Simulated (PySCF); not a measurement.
Identify the unknown among the candidates.

All candidates are C2H8BN.

* Couplings: largest of the computed one-bond spin–spin couplings (means over like bonds): 13C–1H +123.0 (×6), 15N–1H -84.7 (×2), 13C–11B +57.1 (×2), 15N–11B -28.6 Hz [B3LYP/pcJ-1, spin–dipole term left out for some pairs]
* XPS: B1s 195.3, C1s 289.8 (×2), N1s 404.9 eV [ΔSCF SCAN, pcX-2 on the ionised atom, pcseg-1 elsewhere, spin-free X2C]
* Triplet: lowest triplet excitation (Tamm–Dancoff): 6.81 eV [TDA CAM-B3LYP/def2-SVPD]
* Rotational structure: rotational constants A, B, C: 8.213, 7.361, 4.077 GHz [PBE0-D3(BJ)/def2-SVP]
* 13C NMR: chemical shifts (computed TMS as zero) by class: 6.0 (2 C) ppm [GIAO PBE/pcSseg-2]
* Valence photoelectron: vertical ionisation energy: 10.59 eV [ΔSCF CAM-B3LYP/def2-SVPD]

Gas-phase values; electronic properties from PySCF, density fitting. Levels stand in brackets. Geometry: PBE0-D3(BJ)/def2-SVP; no solvent, vibrations or thermal averaging. NMR classes are plain means over equivalent atoms (diastereotopic ones count apart unless rotation or inversion swaps them), as if these changed places fast.

Problem. Which candidate is it?
A. `[H]B([H])N(C)C`
B. `C=C[BH2-][NH3+]`
C. `CB(C)N`

Solution. C. It is `CB(C)N`. Numbering: `[CH3:1][B:2]([CH3:3])[NH2:4]`. 2 carbons fall into 1 class: sp3 carbon bound to boron [C1/C3] (6.0 ppm, 2 C). The couplings run between: +123.0 Hz, sp3 carbon bound to boron [C1] and its hydrogen (with 5 like pairs); -84.7 Hz, boron-bound nitrogen [N4] and its hydrogen (with 1 like pair); +57.1 Hz, sp3 carbon bound to boron [C1] and three-coordinate boron [B2] (with 1 like pair); -28.6 Hz, boron-bound nitrogen [N4] and three-coordinate boron [B2]. The core levels belong to: B1s 195.3 eV, three-coordinate boron [B2]; C1s 289.8 eV, sp3 carbon bound to boron [C1/C3]; N1s 404.9 eV, boron-bound nitrogen [N4]. The first electron is taken from the HOMO, whose largest Löwdin shares are 0.64 on the boron-bound nitrogen, 0.14 on the three-coordinate boron and 0.06 on each of 2 atoms of one kind (N–H hydrogen). By its constants the optimised geometry is an asymmetric top.

The others, at the same levels:
- `C=C[BH2-][NH3+]` fails: its computed core binding energies are B1s 194.0, C1s 289.1, C1s 289.4, N1s 408.0 eV, vertical ionisation energy is 9.09 eV (against 10.59 eV) and lowest triplet excitation (Tamm–Dancoff) is 4.24 eV (against 6.81 eV).
- `[H]B([H])N(C)C` fails: its computed lowest triplet excitation (Tamm–Dancoff) is 5.26 eV (against 6.81 eV), rotational constant A is 9.145 GHz (against 8.213 GHz) and smallest rotational constant is 4.834 GHz (against 4.077 GHz).

Each candidate is one conformer, not necessarily the lowest. The conformers computed, where there is a choice (atom-mapped SMILES and torsion angles):
- `[CH3:1][B:2]([CH3:3])[NH2:4]`: H–N4–B2–C1 180°, H–N4–B2–C1 -1°
- `[CH2:1]=[CH:2][BH2-:3][NH3+:4]`: C1–C2–B3–N4 -112°

Timing: 9 timed runs behind this (inputs of 12 atoms) needed 11 to 71 s of wall time each (median 18 s), on one thread of Arm Neoverse V1 (where recorded). Of these: B3LYP/pcJ-1 indirect spin-spin coupling, 11 s; PBE0-D3(BJ)/def2-SVP geometry optimisation (2 runs), 16 to 18 s each; PBE/pcSseg-2 NMR shielding, 28 s; TDDFT CAM-B3LYP/def2-SVPD (3 runs), 15 to 71 s each. Each time covers all that its run computed. Some hosts were shared with other jobs.
